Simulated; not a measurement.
Final energies of [N-methylmethanimine]+ in kcal/mol relative to the state "doublet", each level at its own relaxed geometry (unnamed code in def2-TZVP; the program runs unrestricted). These are local relaxations, not a global search.

The multiplicity alone is fixed; the levels may sit in different spatial states of the open shells.

The structure taken as zero, at PBE0/def2-TZVP:

```xyz
8

C      1.1242    -0.1849     0.0827
N     -0.1849     0.3041     0.1089
C     -1.3999     0.2889    -0.0765
H      1.7481     0.4765    -0.5240
H      1.5060    -0.2598     1.1042
H      1.1064    -1.1891    -0.3746
H     -1.8864    -0.5840    -0.5379
H     -2.0136     1.1483     0.2172
```
Charge +1, spin multiplicity 2.

| state | ends at PBE0 as | r2SCAN | B3LYP (VWN5) | PBE0 |
|---|---|---|---|---|
| doublet | bonds of the start, bent, 157° (Cs) | 0.0 | 0.0 | 0.0 |
| quartet | bonds of the start, bent, 137° (Cs) | 79.9 | 85.6 | … |

Problem. Estimate the withheld PBE0 energies.

Solution. 
- quartet, PBE0: 83.1
